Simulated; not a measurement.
The numbers below are computed, except where a source is named.
Question: The polonium ion Po50+, 34 electrons, occupied as [Ar] 3d10 4s2 4p4 (the NIST ground configuration). Level of theory: Dirac Kohn-Sham, exchange-only PBE, spin-unpolarised, spherical densities, finite nucleus; open shells fill j = l - 1/2 first; Fermi nuclear charge, rms radius 5.5628 fm (a radial shooting solver on a logarithmic mesh with Libxc functionals).

Spin-orbit splittings of the eigenvalues, e(l+1/2) - e(l-1/2), with zeta = 2 splitting/(2l+1) and mean radii in bohr:

| shell | occ. | splitting (eV) | zeta (eV) | <r> j=l-1/2 | <r> j=l+1/2 |
|---|---|---|---|---|---|
| 2p | 6 | ? | ? | 0.05284 | 0.06197 |
| 3p | 6 | 573.6 | 382.4 | 0.1561 | 0.1717 |
| 3d | 10 | 122.8 | 49.10 | 0.1485 | 0.1532 |
| 4p | 4 | 191.6 | 127.7 | 0.3264 | 0.3489 |

Estimate the 2p splitting.

Answer: 2462 eV (zeta = 1641 eV).

The run behind this took 0.07 s (wall time) on one thread (processor not recorded).
